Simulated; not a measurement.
Dispersion coefficients C6 (hartree bohr^6) between ground-configuration atoms and ions, from the Casimir-Polder integral (3/pi) of alpha_A(iw) alpha_B(iw). Method: scalar-relativistic Kohn-Sham, LB94 model potential, spin-unpolarised, spherical densities, finite nucleus; Fermi nuclear charge, rms radius of each element as measured or else 0.836 A^(1/3) + 0.57 fm; computed with a radial shooting solver on a logarithmic mesh with Libxc functionals. Response by self-consistent Sternheimer equations with the Hartree and adiabatic LDA kernel, the relativistic mass of each level held fixed and spin-orbit coupling left out. For heavy and open-shell atoms this level of theory can miss by tens of per cent.

C6       Dy    Rb+   Sr2+   Lr2+   Dy3+      F     Te
Dy     1491
Rb+   224.7  56.51
Sr2+  151.6  40.64  29.62
Lr2+  377.9  83.74  59.71  128.7
Dy3+  137.9  38.72  28.61  57.00  28.19
F     87.54  22.80  16.56  33.72  15.96  9.274
Te    698.7  139.5  96.86  217.7  89.66  55.08  385.8

Static polarisabilities (bohr^3): Dy ([Xe] 4f10 6s2) 113.7, Rb+ ([Kr]) 9.321, Sr2+ ([Kr]) 5.947, Lr2+ ([Rn] 5f14 7s1) 18.48, Dy3+ ([Xe] 4f9) 5.232, F ([He] 2s2 2p5) 3.546, Te ([Kr] 4d10 5s2 5p4) 36.34. The combination rule 2 Ca Cb / ((alpha_b/alpha_a) Ca + (alpha_a/alpha_b) Cb) gives 93.61 for Te-Sr2+, against 96.86 from the integral.

Timing: 7 timed runs behind this took 0.13 to 0.88 s of wall time each (median 0.53 s), on one thread (processor not recorded).
